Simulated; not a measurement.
Cost and result for the atomization energy of C₂H₈SSi₂, SMILES `C[SiH]([SiH3])C=S` (13 atoms, 12 bonds).

Cartesian coordinates in Å:
```
C 0.712 1.703 -0.010
Si 0.419 -0.085 -0.452
Si -1.851 -0.678 -0.362
C 1.288 -1.240 0.751
S 1.844 -0.782 2.196
H 0.185 2.362 -0.704
H 0.361 1.907 1.003
H 1.778 1.935 -0.050
H 0.925 -0.408 -1.819
H -2.394 -0.382 0.991
H -2.633 0.091 -1.369
H -2.019 -2.130 -0.639
H 1.387 -2.292 0.464
```

Charge 0, multiplicity 1. Geometry: relaxed with PBE0-D4/def2-TZVP. It is one conformer, not always the lowest. Program: an electronic-structure code. All runs use 4 threads of an Arm Neoverse V2 on a shared host. Times are those of one run each, without the atoms' runs, and a repeat can differ threefold. Electronic energies, without spin–orbit coupling; frozen cores. CCSD(T)/CBS adds CCSD(T) − MP2 in def2-TZVPP to the MP2 limit, and its time is that of the two runs behind it. T1 = 0.015; the RHF reference is unstable towards UHF. B3LYP takes the VWN-RPA correlation (the form of Gaussian; ORCA's B3LYP/G).

CCSD(T)/CBS is a level of theory with its own doubt, some kJ/mol a heavy atom from the limit and from the frozen cores, so smaller differences don't rank the functionals.

```tsv
level	functions	wall time	atomization (kcal/mol)	difference from CCSD(T)/CBS	per bond
PBE-D4/def2-TZVPP (with forces)	300	3 s	1062.1	9.4	0.8
PBE0-D4/def2-TZVPP	300	3.9 s	1050.8	-1.9	-0.2
r2SCAN-D4/def2-TZVPP (with forces)	300	5.5 s	1055.0	2.3	0.2
B3LYP-D4/def2-TZVPP (with forces)	300	6 s	1051.9	-0.8	-0.1
B2PLYP/def2-TZVPP	300	8 s	1037.4	-15.3	-1.3
ωB97X-V/def2-TZVPP	300	9.5 s	1057.5	4.8	0.4
ωB97M-V/def2-TZVPP (with forces)	300	15 s	1054.5	1.8	0.1
MP2/def2-QZVPP	564	30 s	1045.4	-7.3	-0.6
CCSD(T)/def2-TZVPP	300	3.5 min	1025.6	-27.1	-2.3
CCSD(T)/CBS(def2)	–	4 min	1052.7	0.0	0.0
```

In def2-TZVPP, CCSD(T) changes the Hartree–Fock value by +245.8 kcal/mol (the triples alone add +15.2 kcal/mol) and MP2 changes it by +249.6 kcal/mol; breaking electron pairs costs correlation energy, which Hartree–Fock lacks. The D4 term adds +13.0 kcal/mol with B3LYP and +7.0 kcal/mol with PBE0; it sums over pairs of atoms, weighted by their polarisabilities, and B3LYP, whose exchange is more repulsive, gets the larger term. From PBE to PBE0 (25 % exact exchange), in def2-TZVPP and without D4, the atomization energy moves by −10.1 kcal/mol: exact exchange takes away binding that semilocal exchange gives to molecules.
